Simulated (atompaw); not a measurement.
## Scattering properties, PAW (atompaw) potential for Po

Po, PAW, made with atompaw 4.2.0.5 (LDA (PW92), scalar-relativistic). Core [Kr] 4d10 4f14, reference 5s2 5p6 5d10 6s2 6p3 (charge +1). Waves: 5s (bound): rc 1.35 bohr; 6s (bound): rc 1.15 bohr; 5p (bound): rc 1.50 bohr; 6p (bound): rc 1.75 bohr; 5d (bound): rc 1.75 bohr; 5d channel at 1.5 Ry: rc 1.75 bohr. Local part: vpsmatchnc scheme with l = 3 at 0 Ry, radius 1.55 bohr. Core correction: smooth core density matched at 1.60 bohr. Augmentation charge: sinc compensation charge, radius 1.60 bohr; PAW radius 1.75 bohr; waves and projectors: custom polynom2 7 10 vanderbiltortho.

The phase is arctan(r·u′/u) with u = r·R(r), unwrapped; energies in Ry, scanned from -15 to 5 Ry. A pole is an energy at which the radial function vanishes at the test radius. The pseudo phase is shifted by a multiple of π to meet the all-electron one at the reference energy, and phase errors are pseudo minus all-electron; the curves can meet again beyond the range given. Levels narrower than the energy grid can be missing from the lists of poles. Where the grid stepped over a known ghost or core level, its pole and its step of π were put in at the level’s energy.

Problem. For each channel, where are the poles, and over which energies does the pseudopotential scatter like the atom?

Solution.

```
channel  radius (bohr)  reference energy (Ry)  poles, all-electron  poles, pseudo  unbroken range about the reference energy with phases within 0.05 rad  phase error 1 Ry above the reference energy (rad)
      s           1.75                  -1.86         -13.18, 4.88  -13.18, -3.80                                                             above -3.6                                             +0.004
      p           1.75                  -0.97                -8.12          -8.13                                                              below 0.8                                             -0.008
      d           1.75                  -3.08                -1.97          -1.97                                                        the whole range                                             -0.000
```

Note: ghost state, extra bound levels that the all-electron valence spectrum of the same l lacks: s at -51.7 eV. A true bound ghost makes a file unfit for plane-wave use.

Phases in the p channel:

```json
{"E (Ry)": "-15.00", "all-electron": "1.399", "pseudo": "1.396"}
{"E (Ry)": "-14.04", "all-electron": "1.389", "pseudo": "1.386"}
{"E (Ry)": "-13.08", "all-electron": "1.377", "pseudo": "1.374"}
{"E (Ry)": "-12.12", "all-electron": "1.362", "pseudo": "1.358"}
{"E (Ry)": "-11.16", "all-electron": "1.339", "pseudo": "1.335"}
{"E (Ry)": "-10.20", "all-electron": "1.295", "pseudo": "1.291"}
{"E (Ry)": "-9.24", "all-electron": "1.128", "pseudo": "1.120"}
{"E (Ry)": "-8.28", "all-electron": "-1.496", "pseudo": "-1.496"}
{"E (Ry)": "-7.32", "all-electron": "-1.707", "pseudo": "-1.709"}
{"E (Ry)": "-6.36", "all-electron": "-1.764", "pseudo": "-1.767"}
{"E (Ry)": "-5.40", "all-electron": "-1.805", "pseudo": "-1.808"}
{"E (Ry)": "-4.44", "all-electron": "-1.847", "pseudo": "-1.850"}
{"E (Ry)": "-3.48", "all-electron": "-1.899", "pseudo": "-1.901"}
{"E (Ry)": "-2.52", "all-electron": "-1.972", "pseudo": "-1.974"}
{"E (Ry)": "-1.56", "all-electron": "-2.091", "pseudo": "-2.092"}
{"E (Ry)": "-0.60", "all-electron": "-2.317", "pseudo": "-2.318"}
{"E (Ry)": "0.36", "all-electron": "-2.818", "pseudo": "-2.838"}
{"E (Ry)": "1.32", "all-electron": "-3.630", "pseudo": "-3.701"}
{"E (Ry)": "2.28", "all-electron": "-4.147", "pseudo": "-4.222"}
{"E (Ry)": "3.24", "all-electron": "-4.380", "pseudo": "-4.453"}
{"E (Ry)": "4.20", "all-electron": "-4.501", "pseudo": "-4.578"}
```

The phases are scanned on a grid, which can step over a narrow ghost, so a range of agreement may be shorter than given.

Time and hardware: the atompaw run behind this needed 7.4 s (wall time) on one thread (processor not recorded).
